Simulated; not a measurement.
Program: an electronic-structure code.

Input file:

```yaml
crystal:
  lattice:
    - [0.0, 5.43, 5.43]
    - [5.43, 0.0, 5.43]
    - [5.43, 5.43, 0.0]
  atoms:
    - { symbol: Si, position: [0.07690488, -0.01365875, -0.06163908] }
    - { symbol: Si, position: [0.18631971, 0.08495187, 0.07589001] }
    - { symbol: Si, position: [-0.02864371, 0.02732333, 0.46235696] }
    - { symbol: Si, position: [0.14702532, 0.11560327, 0.55523196] }
    - { symbol: Si, position: [-0.03000775, 0.45761125, 0.03300216] }
    - { symbol: Si, position: [0.10805732, 0.62706301, 0.09836474] }
    - { symbol: Si, position: [0.01667349, 0.4971554, 0.45456523] }
    - { symbol: Si, position: [0.09617093, 0.56821457, 0.65337467] }
    - { symbol: Si, position: [0.52252143, 0.03255482, -0.01373648] }
    - { symbol: Si, position: [0.67680566, 0.13853741, 0.08065775] }
    - { symbol: Si, position: [0.51934031, 0.0137861, 0.45778325] }
    - { symbol: Si, position: [0.55715513, 0.17210191, 0.6092565] }
    - { symbol: Si, position: [0.5100689, 0.51653354, 0.00374237] }
    - { symbol: Si, position: [0.6133321, 0.60879973, 0.19402502] }
    - { symbol: Si, position: [0.44957864, 0.53494218, 0.53343426] }
    - { symbol: Si, position: [0.63114697, 0.63461431, 0.62924912] }
    - { symbol: Si, position: [0.75909769, 0.80287013, 0.79065005] }
basis:
  ecutwfc: 420.0
kpoints:
  mp_grid: { grid: [2, 2, 2] }
hamiltonian:
  xc: pbesol
  pseudopotentials: { kind: paw, paw: { folder: soft_1 } }
scf:
  occupations: { method: fermi_dirac, width: 0.02 }
  lower_state_search: "off"
  max_iter: 5
md:
  timestep: 2
  n_steps: 25
  ensemble: nve
  temperature: 1260.0
  initial_velocities: maxwell_boltzmann
  seed: 546818
```

Launched with:

```bash
$ dft run input.yaml --threads 1 --pin off --max-ram 3072MiB --backend cpu --events-out ev --progress --plain --runs-dir out
```

Problem. What happens when this is run?

Solution. No converged result was reached.

```
[...]
Error: did not converge after 5 iterations: dr2 = 1.44e-4 (threshold 1.70e-8), under the density mixer `msr1`, which `scf.mixing.algorithm: auto` chose by the deck's other keys (type `scf.mixing.algorithm: msr1` to keep it); raise `scf.max_iter`, which need not help a stalled SCF, or adjust the mixing (`scf.mixing`) or, under a smearing, its width (`scf.occupations.width`, in either direction: another width is another result); this run sums exchange and correlation on more points than the dense …
```

A run of the PBEsol dynamics calculation behind this (17 atoms in its input) lasted 5.3 s of wall time on one thread of Arm Neoverse V1, with a peak memory of 0.47 GiB. The host was shared, and the program was a development build.
